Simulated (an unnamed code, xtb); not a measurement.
One start relaxed at several levels (xtb for GFN2-xTB, else the unnamed code in def2-TZVP; correlated levels with the program's default frozen cores; the unnamed code runs restricted): C2H6Ge (intended: SMILES C=[CH][GeH3]), every atom displaced at random, sigma 0.10 A.

```xyz
9

C      0.0043     0.8596    -1.3308
C     -0.0328     0.6410     0.2445
Ge    -0.0207    -0.8943     0.8679
H     -0.1186     0.1205    -1.9780
H     -0.0384     1.8525    -1.7269
H      0.1364     1.7591     0.5864
H      1.1882    -1.1645     1.7147
H      0.0519    -2.1702    -0.0901
H     -1.1704    -1.0037     1.7121
```
Charge 0, spin multiplicity 1.

MP2 started from a stationary point reached with PBE/def2-TZVP. Bonds are judged by distance (1.2 times the sum of covalent radii, 1.32 for bridging hydrogen, 1.5 where pieces are held stiffly; atoms across a flat four-ring of two O, N, S or halogen bridges, and doubly bridged s-block atoms, are not joined).

```tsv
level	first stationary point	lowering from it (kcal/mol)	final structure	point group	C–C bonds (Å)	C–Ge bonds (Å)	C–H bonds (Å)	lowest mode (cm⁻¹)	rough cost (core-s, shared machine)
GFN2-xTB	minimum	0.0	same bonds	Cs	1.323	1.942	1.079 to 1.084	105	-
PBE	minimum	0.0	same bonds	Cs	1.337	1.952	1.094 to 1.096	121	100
PBE0	minimum	0.0	same bonds	Cs	1.328	1.939	1.086 to 1.088	126	200
MP2	minimum	0.0	same bonds	Cs	___	___	___	126	400 (from a pre-relaxed start)
```

Q: Estimate the withheld MP2 entries.

A: 
- MP2, C–C bonds (Å): 1.338
- MP2, C–Ge bonds (Å): 1.934
- MP2, C–H bonds (Å): 1.085 to 1.087
